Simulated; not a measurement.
Species: neutral astatine. Configuration: [Hg] 6p5.

All-electron calculation, scalar-relativistic Kohn-Sham, PBE, spin-polarised, spherical densities, finite nucleus; open shells are filled with parallel spins first (spin-orbit coupling, left out, can overturn this in heavy ions); Fermi nuclear charge, rms radius 5.5391 fm. Program: a radial shooting solver on a logarithmic mesh with Libxc functionals.

Energy parts (hartree):
| part | energy |
|---|---|
| total | -22859.9425 |
| kinetic | 26097.2751 |
| electron-nucleus | -57264.2574 |
| Hartree | 8718.0730 |
| exchange-correlation | -411.0332 |

Orbitals (lengths in bohr, moments of r in powers of bohr; <r^-3> diverges for s and p1/2):
| orbital | occ. | eigenvalue (hartree) | <r^2> | <r> | <r^4> | <r^-3> |
|---|---|---|---|---|---|---|
| 1s up | 1 | -3522.684 | 0.0003253 | 0.01529 | 2.954e-07 | - |
| 1s down | 1 | -3522.683 | 0.0003253 | 0.01529 | 2.954e-07 | - |
| 2s up | 1 | -638.6919 | 0.004911 | 0.06431 | 0.00004198 | - |
| 2s down | 1 | -638.6917 | 0.004911 | 0.06431 | 0.00004198 | - |
| 2p up | 3 | -543.4464 | 0.004236 | 0.05883 | 0.00003569 | 34170 |
| 2p down | 3 | -543.4460 | 0.004236 | 0.05883 | 0.00003569 | 34170 |
| 3s up | 1 | -155.8392 | 0.03151 | 0.1659 | 0.001496 | - |
| 3s down | 1 | -155.8388 | 0.03151 | 0.1659 | 0.001496 | - |
| 3p up | 3 | -128.8017 | 0.03294 | 0.1685 | 0.001698 | 8037 |
| 3p down | 3 | -128.8013 | 0.03294 | 0.1685 | 0.001698 | 8037 |
| 3d up | 5 | -102.4231 | 0.02731 | 0.1528 | 0.001304 | 952.5 |
| 3d down | 5 | -102.4228 | 0.02731 | 0.1528 | 0.001304 | 952.5 |
| 4s up | 1 | -36.70215 | 0.1489 | 0.3633 | 0.03185 | - |
| 4s down | 1 | -36.70151 | 0.1489 | 0.3633 | 0.03184 | - |
| 4p up | 3 | -27.84315 | 0.1713 | 0.3884 | 0.04308 | 2018 |
| 4p down | 3 | -27.84248 | 0.1713 | 0.3884 | 0.04308 | 2018 |
| 4d up | 5 | -17.95991 | 0.1903 | 0.4064 | 0.05655 | 213.6 |
| 4d down | 5 | -17.95915 | 0.1903 | 0.4064 | 0.05654 | 213.6 |
| 4f up | 7 | -7.14809 | 0.2071 | 0.4177 | 0.08088 | 44.99 |
| 4f down | 7 | -7.14723 | 0.2071 | 0.4177 | 0.08087 | 45.00 |
| 5s up | 1 | -6.84814 | 0.6962 | 0.7888 | 0.6898 | - |
| 5s down | 1 | -6.84630 | 0.6962 | 0.7888 | 0.6896 | - |
| 5p up | 3 | -4.29403 | 0.9013 | 0.8951 | 1.188 | 408.9 |
| 5p down | 3 | -4.29229 | 0.9008 | 0.8949 | 1.186 | 408.9 |
| 5d up | 5 | -1.45770 | 1.451 | 1.124 | 3.422 | 30.83 |
| 5d down | 5 | -1.45382 | 1.444 | 1.121 | 3.378 | 30.93 |
| 6s up | 1 | -0.71977 | 4.317 | 1.957 | 28.27 | - |
| 6s down | 1 | -0.70064 | 4.296 | 1.951 | 28.10 | - |
| 6p up | 3 | -0.25495 | 7.913 | 2.625 | 104.4 | 39.50 |
| 6p down | 2 | -0.23351 | 8.078 | 2.646 | 110.8 | 39.29 |

The highest occupied level is 6p down at -6.354 eV. The spin density at the nucleus is -6.226 e/bohr^3 (1s -0.430, 2s 0.144, 3s 0.151, 4s 0.077, 5s 0.423, 6s -6.591). Spin moment in Bohr magnetons: 1. Summed over all electrons, <r^2> = 76.48 bohr^2, which gives a Langevin (diamagnetic) susceptibility term of -60.6 x 10^-6 cm^3/mol. The electron density at the nucleus is 3.807e+06 e/bohr^3 (large components only). The density falls to 0.001 e/bohr^3 at r = 4.66 bohr.

The run behind this took 0.32 s of wall time on one thread (processor not recorded).
